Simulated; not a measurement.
One start relaxed at several levels (unnamed code in def2-TZVP with def2 ECPs; PBE unrestricted, r2SCAN unrestricted, B3LYP (VWN5) unrestricted, PBE0 unrestricted): tetraantimony, multiplicity 1.

```xyz
4

Sb     1.6123    -0.1636    -0.5302
Sb    -0.9466    -1.2295    -0.6592
Sb    -0.0814    -0.1127     1.7291
Sb    -0.5843     1.5058    -0.5397
```
Charge 0, spin multiplicity 1.

Bonds are judged by distance (1.2 times the sum of covalent radii, 1.32 for bridging hydrogen, 1.5 where pieces are held stiffly; atoms across a flat four-ring of two O, N, S or halogen bridges, and doubly bridged s-block atoms, are not joined).

```tsv
level	first stationary point	lowering from it (kcal/mol)	final structure	point group	Sb–Sb bonds (Å)	lowest mode (cm⁻¹)	rough cost (core-s, shared machine)
PBE	minimum	0.0	same bonds	Td	2.846	134	300
r2SCAN	minimum	0.0	same bonds	Td	2.822	140	500
B3LYP (VWN5)	minimum	0.0	same bonds	Td	2.848	133	600
PBE0	minimum	0.0	same bonds	Td	?	?	300
```

Q: Estimate the withheld PBE0 entries.

A: 
- PBE0, Sb–Sb bonds (Å): 2.812
- PBE0, lowest mode (cm⁻¹): 142

No other multiplicity that converged ends lower. At the end point <S²> = 0.00. Spin–orbit coupling is left out, which matters for heavy atoms.
